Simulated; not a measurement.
Molecule: 1-iodocyclopenta-1,3-diene, C₅H₅I, net charge 0, singlet state. 
Coordinates optimised at B3LYP-D3(BJ)/def2-TZVP:
```
C
C 1 1.3429
H 2 1.0793 1 126.48
C 2 1.4652 3 125.18 1 -180.00
C 4 1.3437 2 109.76 3 180.00
H 5 1.0793 4 126.96 2 -180.00
H 4 1.0807 5 126.26 6 0.00
C 1 1.5016 2 110.19 3 -180.00
H 8 1.0949 1 111.65 2 -120.50
H 8 1.0949 9 106.43 1 122.07
I 1 2.0820 2 127.04 3 0.00
```
Charge 0, spin multiplicity 1.

Basis-set convergence of Hartree-Fock and CCSD(T) correlation energies (hartree) with the program. Cores are frozen in the correlated levels unless marked. Spin-orbit coupling is left out. Frozen are the shells of the preceding noble gas and the d and f shells that filled before the atom's block. In def2 rows, elements after Kr have scalar-relativistic effective core potentials.

The Hartree-Fock reference is unstable (checked in the largest basis), which strains HF and MP2. 

```json
[
 {"basis": "def2-SVP", "functions": "121", "E(HF)": "-488.71620", "E(corr, CCSD(T))": "-0.83481"},
 {"basis": "def2-TZVPP", "functions": "275", "E(HF)": "-488.93814", "E(corr, CCSD(T))": "-1.02354"},
 {"basis": "def2-QZVPP", "functions": "517", "E(HF)": "-488.94755", "E(corr, CCSD(T))": "-1.08727"}
]
```

Extrapolating the two largest sets (X = 3 and 4) as X^-3: E(corr) = (64·(-1.08727) - 27·(-1.02354))/37 = -1.1338 Eh, an estimate of the basis-set limit. The largest set recovers 95.9 % of it, the smallest 73.6 %.
